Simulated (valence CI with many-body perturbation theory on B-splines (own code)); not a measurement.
**Forbidden lines of Fm LII**

Level of theory: relativistic CI+MBPT: three valence electrons over a frozen Dirac-Fock core [Kr] 4d10, a basis of 7 s, 7 p, 7 d, 7 f, 4 g, 2 h functions for each j, with the one-electron correlation potential Σ1 (screened to all orders), the two-electron term Σ2, the three-electron term Σ3, Breit, model QED; selected single and double excitations, second order for the rest, scaled by the run's own slope (own B-spline code, finite nucleus).

No measured spectrum was set against this ion. As an estimate, large intervals hold to a few tenths of a per cent, small ones and those within an open d or f shell to about a per cent. The list stops below the first excitations out of the core.

Lines 1 to 50 of 120 in falling wavelength, among levels below 2244400 cm⁻¹, chosen from the decays that carry over 1 % of a level's rate. Wavelengths and rates use the calculated energies. Electric multipoles are in the length gauge, E1 and E2 with the static RPA response of the core. S is in atomic units (e²a₀⁴ for E2 and M2, e²a₀⁶ for E3), for M1 in squared Bohr magnetons. Weak lines are less certain than strong ones. Lines between different terms over intervals too small for the method are left out, as are lines whose strength nearly cancels. The highest levels of a list are the least certain.

Levels are named by their leading jj configuration (3d3/2^4 stands for four electrons in 3d with j = 3/2), which in mixed levels can hold well under half, so a name can repeat and another be missing. Letters in brackets count levels of one name in rising energy.

```
λ vac (nm)                       Upper                       Lower  Type   A (s⁻¹)  S (a.u.)
     426.1   (4f5/2^2 4f7/2) J=9/2 [b]  (4f5/2^2 4f7/2) J=11/2 [b]    M1  8.79e+01  2.52e+00
     345.2   (4f5/2^2 4f7/2) J=7/2 [a]   (4f5/2^2 4f7/2) J=9/2 [a]    M1  3.37e+02  4.11e+00
     316.1      (4f5/2^2 4f7/2) J=15/2      (4f5/2^2 4f7/2) J=13/2    M1  2.60e+02  4.87e+00
     230.7             (4f5/2^3) J=5/2             (4f5/2^3) J=3/2    M1  4.95e+01  1.35e-01
     215.0   (4f5/2^2 4f7/2) J=9/2 [b]   (4f5/2^2 4f7/2) J=7/2 [b]    M1  1.25e+03  4.62e+00
     194.1       (4f5/2^2 4f7/2) J=1/2   (4f5/2^2 4f7/2) J=3/2 [a]    M1  9.43e+02  5.12e-01
     190.1   (4f5/2^2 4f7/2) J=3/2 [b]   (4f5/2^2 4f7/2) J=3/2 [a]    M1  1.18e+03  1.20e+00
     181.4   (4f5/2^2 4f7/2) J=3/2 [b]   (4f5/2^2 4f7/2) J=5/2 [a]    M1  4.45e+02  3.94e-01
     170.6      (4f5/2^2 4f7/2) J=13/2  (4f5/2^2 4f7/2) J=11/2 [a]    M1  2.96e+03  7.62e+00
     169.7  (4f5/2^2 4f7/2) J=11/2 [b]      (4f5/2^2 4f7/2) J=13/2    M1  3.14e+02  6.84e-01
     159.0   (4f5/2 4f7/2^2) J=7/2 [c]   (4f5/2 4f7/2^2) J=5/2 [b]    M1  1.79e+03  2.13e+00
     152.5      (4f5/2 4f7/2^2) J=17/2      (4f5/2 4f7/2^2) J=15/2    M1  1.49e+03  3.53e+00
     121.3  (4f5/2^2 4f7/2) J=11/2 [b]   (4f5/2^2 4f7/2) J=9/2 [a]    M1  9.05e+02  7.19e-01
     114.4   (4f5/2 4f7/2^2) J=9/2 [c]   (4f5/2 4f7/2^2) J=9/2 [b]    M1  9.56e+02  5.31e-01
     104.5   (4f5/2^2 4f7/2) J=7/2 [c]   (4f5/2^2 4f7/2) J=9/2 [b]    M1  8.96e+02  3.03e-01
     99.63  (4f5/2 4f7/2^2) J=13/2 [b]  (4f5/2 4f7/2^2) J=13/2 [a]    M1  1.31e+03  6.74e-01
     94.43   (4f5/2^2 4f7/2) J=9/2 [b]   (4f5/2^2 4f7/2) J=9/2 [a]    M1  1.68e+03  5.23e-01
     90.47             (4f5/2^3) J=5/2             (4f5/2^3) J=9/2    E2  2.60e+00  8.43e-03
     86.83   (4f5/2 4f7/2^2) J=7/2 [b]   (4f5/2^2 4f7/2) J=7/2 [c]    M1  1.54e+04  2.99e+00
     85.38   (4f5/2 4f7/2^2) J=9/2 [c]   (4f5/2 4f7/2^2) J=7/2 [a]    M1  1.11e+03  2.57e-01
     85.08  (4f5/2^2 4f7/2) J=11/2 [b]  (4f5/2^2 4f7/2) J=11/2 [a]    M1  8.36e+02  2.29e-01
     82.09   (4f5/2^2 4f7/2) J=7/2 [c]   (4f5/2^2 4f7/2) J=5/2 [b]    M1  8.35e+03  1.37e+00
     80.16   (4f5/2^2 4f7/2) J=5/2 [a]             (4f5/2^3) J=5/2    M1  6.73e+03  7.71e-01
     78.58   (4f5/2^2 4f7/2) J=3/2 [a]             (4f5/2^3) J=5/2    M1  4.12e+03  2.97e-01
     77.99   (4f5/2^2 4f7/2) J=7/2 [a]             (4f5/2^3) J=5/2    M1  1.57e+03  2.21e-01
     76.52  (4f5/2 4f7/2^2) J=11/2 [a]  (4f5/2^2 4f7/2) J=11/2 [b]    M1  5.20e+03  1.04e+00
     75.76   (4f5/2 4f7/2^2) J=9/2 [c]   (4f5/2 4f7/2^2) J=9/2 [a]    M1  2.13e+03  3.43e-01
     75.29   (4f5/2 4f7/2^2) J=9/2 [c]   (4f5/2^2 4f7/2) J=7/2 [c]    M1  7.09e+03  1.12e+00
     72.71   (4f5/2 4f7/2^2) J=7/2 [a]   (4f5/2^2 4f7/2) J=5/2 [b]    M1  6.04e+03  6.89e-01
     71.79   (4f5/2 4f7/2^2) J=7/2 [c]   (4f5/2 4f7/2^2) J=7/2 [a]    M1  1.12e+04  1.22e+00
     70.92   (4f5/2^2 4f7/2) J=9/2 [b]  (4f5/2^2 4f7/2) J=11/2 [a]    M1  2.80e+02  3.71e-02
     70.85   (4f5/2 4f7/2^2) J=9/2 [b]   (4f5/2^2 4f7/2) J=9/2 [b]    M1  2.95e+04  3.89e+00
     69.69   (4f5/2 4f7/2^2) J=3/2 [a]   (4f5/2^2 4f7/2) J=3/2 [b]    M1  3.11e+03  1.56e-01
     69.29   (4f5/2 4f7/2^2) J=3/2 [a]   (4f5/2^2 4f7/2) J=5/2 [b]    M1  1.07e+04  5.26e-01
     69.23  (4f5/2 4f7/2^2) J=13/2 [a]      (4f5/2^2 4f7/2) J=13/2    M1  2.15e+04  3.70e+00
     64.52   (4f5/2 4f7/2^2) J=7/2 [c]   (4f5/2^2 4f7/2) J=7/2 [c]    M1  1.01e+04  8.05e-01
     64.27      (4f5/2 4f7/2^2) J=15/2      (4f5/2^2 4f7/2) J=15/2    M1  5.06e+04  7.97e+00
     64.00  (4f5/2 4f7/2^2) J=11/2 [b]   (4f5/2^2 4f7/2) J=9/2 [b]    M1  2.09e+04  2.44e+00
     63.33   (4f5/2 4f7/2^2) J=7/2 [a]   (4f5/2^2 4f7/2) J=7/2 [b]    M1  1.50e+04  1.13e+00
     63.03   (4f5/2^2 4f7/2) J=7/2 [b]             (4f5/2^3) J=5/2    M1  9.94e+04  7.39e+00
     61.09   (4f5/2 4f7/2^2) J=5/2 [a]   (4f5/2^2 4f7/2) J=3/2 [b]    M1  1.22e+04  6.20e-01
     59.49   (4f5/2^2 4f7/2) J=5/2 [a]             (4f5/2^3) J=3/2    M1  7.78e+04  3.64e+00
     58.95             (4f7/2^3) J=9/2   (4f5/2 4f7/2^2) J=9/2 [b]    M1  1.61e+04  1.23e+00
     58.62   (4f5/2^2 4f7/2) J=3/2 [a]             (4f5/2^3) J=3/2    M1  7.48e+04  2.23e+00
     57.93   (4f5/2^2 4f7/2) J=7/2 [c]   (4f5/2^2 4f7/2) J=7/2 [a]    M1  1.06e+04  6.10e-01
     57.65   (4f5/2 4f7/2^2) J=9/2 [a]   (4f5/2^2 4f7/2) J=7/2 [a]    M1  4.68e+04  3.33e+00
     57.25  (4f5/2^2 4f7/2) J=11/2 [a]             (4f5/2^3) J=9/2    M1  1.57e+05  1.31e+01
     56.99            (4f7/2^3) J=15/2      (4f5/2 4f7/2^2) J=15/2    M1  6.85e+04  7.52e+00
     56.79   (4f5/2^2 4f7/2) J=7/2 [c]   (4f5/2^2 4f7/2) J=5/2 [a]    M1  4.46e+04  2.42e+00
     55.86   (4f5/2^2 4f7/2) J=5/2 [b]             (4f5/2^3) J=5/2    M1  5.77e+04  2.24e+00
```

The run behind this took 41 s on one thread of Intel Xeon at 2.3 GHz. The host was shared with other jobs.
